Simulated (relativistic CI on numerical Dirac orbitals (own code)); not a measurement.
## Level scheme of Fr⁹⁺

These numbers are calculated, not measured: Dirac-Coulomb-Breit CI, KLI orbitals optimised for each configuration, a model potential for QED, unscaled Slater integrals (own radial code, finite nucleus).

CI space (outside the closed core [Kr] 4d10 4f14): 5s2 5p6 5d10, 5s2 5p6 5d9 6s, 5s2 5p6 5d9 5f, 5s2 5p6 5d9 6p, 5s2 5p6 5d9 5g, 5s2 5p6 5d9 6d, 5s2 5p5 5d10 5f, 5s2 5p6 5d9 7s, 5s2 5p6 5d9 7p, 5s2 5p6 5d9 6f, 5s2 5p6 5d9 7d, 5s2 5p5 5d10 5g, 5s2 5p6 5d9 8s, 5s2 5p5 5d10 6s, 5s2 5p6 5d9 8p, 5s2 5p6 5d9 7f, 5s 5p6 5d10 5f, 5s2 5p5 5d10 6p, 5s 5p6 5d10 5g, 5s2 5p5 5d10 6d. Double excitations out of closed p, d and f shells are left out; levels of such configurations are missing from the list, as are those of other unlisted configurations, and high levels can miss mixing partners.

```
No.   Configuration  Term  J  E (cm⁻¹)    %  Lifetime (s)
  1    5s2 5p6 5d10    1S  0         0  100              
  2  5s2 5p6 5d9 6s    3D  3    333742  100              
  3  5s2 5p6 5d9 6s    3D  2    339852   54      7.26e-06
  4  5s2 5p6 5d9 6s    3D  1    375540  100      1.01e-03
  5  5s2 5p6 5d9 6s    1D  2    380768   54      4.16e-06
  6  5s2 5p6 5d9 6p   3P°  2    470304   62      2.49e-10
  7  5s2 5p6 5d9 6p   3F°  3    474905   49      2.33e-10
  8  5s2 5p6 5d9 6p   3F°  2    513685   82      2.28e-10
  9  5s2 5p6 5d9 6p   3D°  1    519928   45      5.64e-11
 10  5s2 5p6 5d9 6p   3F°  4    537511  100      7.27e-11
 11  5s2 5p6 5d9 6p   1D°  2    542855   57      7.44e-11
 12  5s2 5p6 5d9 6p   1P°  1    543111   70      1.33e-11
 13  5s2 5p6 5d9 6p   3D°  3    548489   73      6.43e-11
 14  5s2 5p6 5d9 6p   3P°  0    571527   97      8.35e-11
 15  5s2 5p6 5d9 6p   3F°  3    582792   50      7.27e-11
 16  5s2 5p6 5d9 6p   3D°  1    583421   55      3.64e-11
 17  5s2 5p6 5d9 6p   3D°  2    588855   56      6.55e-11
 18  5s2 5p6 5d9 5f   3P°  0    605394   98      2.19e-09
 19  5s2 5p6 5d9 5f   3P°  1    610119   90      8.58e-10
 20  5s2 5p6 5d9 5f   3P°  2    618885   68      7.76e-09
 21  5s2 5p6 5d9 5f   3H°  6    622666  100      1.26e-03
 22  5s2 5p6 5d9 5f   3H°  5    624775   64      9.65e-05
 23  5s2 5p6 5d9 5f   1D°  2    631834   39      1.27e-08
 24  5s2 5p6 5d9 5f   3F°  3    632578   51      1.06e-08
 25  5s2 5p6 5d9 5f   3F°  4    635293   57      1.39e-08
 26  5s2 5p6 5d9 5f   1G°  4    637336   44      3.04e-08
 27  5s2 5p6 5d9 5f   3G°  5    641312   75      6.52e-04
 28  5s2 5p6 5d9 5f   1F°  3    645633   38      4.30e-08
 29  5s2 5p6 5d9 5f   3D°  1    649637   89      4.23e-11
 30  5s2 5p6 5d9 5f   3D°  2    663419   36      1.30e-08
 31  5s2 5p6 5d9 5f   3H°  4    665498   68      5.55e-05
 32  5s2 5p6 5d9 5f   1H°  5    672551   44      3.44e-04
 33  5s2 5p6 5d9 5f   3F°  2    672871   60      1.49e-08
 34  5s2 5p6 5d9 5f   3G°  3    679103   43      2.15e-08
 35  5s2 5p6 5d9 5f   3G°  4    682796   47      8.44e-08
 36  5s2 5p6 5d9 5f   1F°  3    686719   58      6.50e-08
 37  5s2 5p6 5d9 6d    3S  1    725626   63      2.96e-11
 38  5s2 5p6 5d9 6d    3G  4    734209   53      2.72e-11
 39  5s2 5p6 5d9 6d    3D  2    735822   47      2.74e-11
 40  5s2 5p6 5d9 6d    3F  3    739417   44      2.69e-11
 41  5s2 5p6 5d9 6d    1P  1    741389   56      4.05e-11
 42  5s2 5p6 5d9 6d    3G  5    742991  100      3.99e-11
 43  5s2 5p6 5d9 6d    3D  3    748264   52      3.99e-11
 44  5s2 5p6 5d9 6d    1D  2    748541   50      4.04e-11
 45  5s2 5p6 5d9 6d    3F  4    750762   82      4.00e-11
 46  5s2 5p6 5d9 6d    3P  0    758112   92      3.32e-11
 47  5s2 5p6 5d9 6d    1P  1    774942   44      2.87e-11
 48  5s2 5p6 5d9 6d    3G  3    775987   82      2.67e-11
 49  5s2 5p6 5d9 5f   1P°  1    781884   87      6.33e-13
 50  5s2 5p6 5d9 6d    3F  2    783048   58      2.74e-11
 51  5s2 5p6 5d9 6d    3P  1    783336   48      3.79e-11
 52  5s2 5p6 5d9 6d    3G  4    787153   46      4.03e-11
 53  5s2 5p6 5d9 6d    3D  2    789361   47      3.99e-11
 54  5s2 5p6 5d9 6d    3F  3    792389   52      4.00e-11
 55  5s2 5p6 5d9 6d    1S  0    814581   89      2.24e-11
 56  5s2 5p6 5d9 7s    3D  3    822959  100      2.34e-11
 57  5s2 5p6 5d9 7s    1D  2    824384   57      2.37e-11
 58  5s2 5p6 5d9 7s    3D  1    864997  100      2.33e-11
 59  5s2 5p6 5d9 7s    3D  2    866038   57      2.37e-11
 60  5s2 5p6 5d9 7p   3P°  2    881341   61      6.28e-11
 61  5s2 5p6 5d9 7p   3F°  3    882961   47      7.62e-11
 62  5s2 5p6 5d9 7p   3F°  4    909695  100      7.49e-11
 63  5s2 5p6 5d9 7p   1P°  1    910742   47      1.30e-11
 64  5s2 5p6 5d9 7p   1D°  2    911043   43      7.50e-11
 65  5s2 5p6 5d9 7p   3D°  3    913867   74      7.33e-11
 66  5s2 5p6 5d9 7p   3F°  2    924511   73      7.57e-11
 67  5s2 5p6 5d9 7p   1P°  1    926733   45      1.55e-11
 68  5s2 5p6 5d9 7p   3P°  0    947920   56      4.50e-11
 69  5s2 5p6 5d9 6f   3P°  0    949570   56      4.30e-11
 70  5s2 5p6 5d9 6f   3P°  1    951036   78      2.99e-11
```

Energies count from the lowest computed level; ° marks odd parity; lifetimes are radiative, by E1, M1, E2, M2, E3 decay to levels of this space only; some are left blank where a channel outside the calculation adds to the decay or the decay crosses a small, uncertain gap.

The mean weight of the leading LS term, summed over parents, in these 70 levels is 65 %, and that of the leading jj configuration (from the same eigenvectors) 89 %, so jj coupling describes them better and the LS labels are nominal.

At this charge transitions that keep the count of f electrons are usually good to a few per cent. Levels and lines within the n = 5 or 6 shells can be off by up to 10 % or somewhat more, and those that change n by about 2 %, since core polarisation is missing. Levels that differ in their count of f electrons can be misplaced by several ten thousand cm⁻¹, since the correlation energy of f electrons is missing or only estimated; rates across such gaps can be off by orders of magnitude.

LS names give the leading component of a level, which can be under half, so a name can repeat, a term be missing and a line seem to break the LS rules.

Cost: the calculation behind this took 2.5 s of wall time on one thread of Intel Xeon 6975P-C (Granite Rapids). The host was shared, so the time is rough.
